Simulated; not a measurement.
Reactions of C2H9B2N (`BN(C)BC`).

Computed with an electronic-structure code on PBE0-D4/def2-TZVP structures; ΔE is electronic, products minus reactants. CBS: MP2 limit from def2 TZ/QZ plus the TZ coupled-cluster correction, frozen cores. This one scheme is used for every species, atoms too. Functionals use def2-TZVPP. B3LYP here is the variant with VWN-RPA as its local correlation; programs differ in this. Open shells (•) are unrestricted, without spin–orbit coupling. Spin–orbit coupling would lower the free atoms: a little for B, C. For Ga, Se outer-core shells are correlated without core-valence functions, so the limit isn't a true one: a few kJ/mol of doubt a bond, and 10 to 20 or more in all where bonds break to atoms. Scalar relativity is left out up to krypton. Each species was taken in one conformer, which may not be the lowest.

| reaction | PBE0-D4 (kcal/mol) | PBE-D4 (kcal/mol) | B3LYP-D4 (kcal/mol) | r2SCAN-D4 (kcal/mol) | CCSD(T)/CBS(def2) (kcal/mol) |
| --- | --- | --- | --- | --- | --- |
| `BN(C)BC` + `NC=[Se]` → `CBNC=[Se]` + `BNC` | -5.8 | -6.5 | -6.1 | -5.7 | -5.9 |
| `BN(C)BC` + PH₃ → `CBP` + `BNC` | 14.0 | 12.7 | 15.7 | 14.0 | 16.4 |
| `BN(C)BC` → 2 B• + 2 C• + 9 H• + N• | 1296.7 | 1310.7 | 1297.6 | 1293.6 | 1284.6 |
| `BN(C)BC` + `CC[SiH2]S` → `BC[SiH2]S` + `CBN(C)C` | 22.9 | 22.0 | 23.7 | 22.9 | 24.2 |
| `BN(C)BC` + `[SiH3][GaH2]` → `C[BH][GaH2]` + `BN(C)[SiH3]` | 24.1 | 23.7 | 22.7 | 23.0 | 22.1 |
| `BN(C)BC` → `BN(B)CC` | 9.9 | 10.1 | 9.3 | 10.2 | 8.9 |
| `BN(C)BC` + CH₃NH₂ → `BNC` + `CBNC` | -14.5 | -15.6 | -14.5 | -14.7 | -13.0 |
| `BN(C)BC` + isobutene → `BC(=C)C` + `CBN(C)C` | 28.5 | 27.5 | 28.4 | 29.0 | 29.2 |
| `BN(C)BC` + `O[SiH2]F` → `CBO[SiH2]F` + `BNC` | -10.5 | -10.8 | -11.6 | -11.2 | -9.9 |
| `BN(C)BC` → `BCN(B)C` | 40.8 | 39.9 | 40.9 | 41.4 | 41.4 |

Largest T1 diagnostic: 0.017, for `CBNC=[Se]`.

Wall times of runs on species here (4 to 15 atoms): PBE0-D4/def2-TZVPP single point (20 runs), 0.65 to 5.5 s each on 2 to 4 threads; PBE0-D4/def2-TZVP vibrational analysis (17 runs), 8.5 s to 7.5 min each on 2 to 4 threads, plus one NVIDIA H100 GPU for one of the runs. They ran on various AMD EPYC, Arm Neoverse and Intel Xeon processors (where recorded). Some hosts and some GPUs were shared with other jobs. The program was a development build.
